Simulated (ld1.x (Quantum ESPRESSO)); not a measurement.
**PBE PAW dataset for Fe, scalar-relativistic all-electron reference.**

Fe, PAW, made with ld1.x (Quantum ESPRESSO) 7.5 (PBE, scalar-relativistic). Core [Ne], reference 3s2 3p6 3d6 4s1.5 4p0 (charge +0.5). Waves: 3s (bound): rcut 1.50, rcutus 1.75 bohr; 4s (bound): rcut 1.50, rcutus 1.75 bohr; 3p (bound): rcut 1.20, rcutus 1.35 bohr; 4p (bound, empty): rcut 1.20, rcutus 1.35 bohr; 3d (bound): rcut 1.50, rcutus 1.75 bohr; 3d channel at 0.85 Ry: rcut 1.50, rcutus 1.75 bohr. Local part: all-electron potential smoothed inside 1.15 bohr (lloc = -1). Core correction: a·sin(br)/r model core, default radius (ld1.x builds one for every PAW set, though the input has nlcc=.false.). Augmentation charge: BESSEL, radius 1.05 bohr.

All-electron outer shells of the reference configuration (PBE, scalar-relativistic, ld1.x):

| shell | level (eV) | outermost node (bohr) | outermost maximum (bohr) |
| --- | --- | --- | --- |
| 2p | -702.47 | – | 0.18 |
| 3s | -98.09 | 0.33 | 0.70 |
| 3p | -64.12 | 0.30 | 0.72 |
| 3d | -11.55 | – | 0.71 |
| 4s | -8.69 | 1.00 | 2.35 |
| 4p | -4.18 | 1.10 | 3.02 |

Results:

- Configuration tests: test run stopped at test 5 of 7 (negative rho)
- Lowest eigenvalue of the overlap operator: -10.84 (p channel); it is negative, so in a basis up to 400 Ry S is not positive definite and the file is unfit for use

The ghost test of this file was not conclusive. Its overlap operator is not positive definite in a basis up to 400 Ry (lowest eigenvalue s -0.08, p -10.84), so the file is unfit for use: the generalised eigenproblem breaks down once the basis is large enough, and its test numbers describe a broken file.

Generation and tests took about 2.9 s on one core of a shared server CPU.
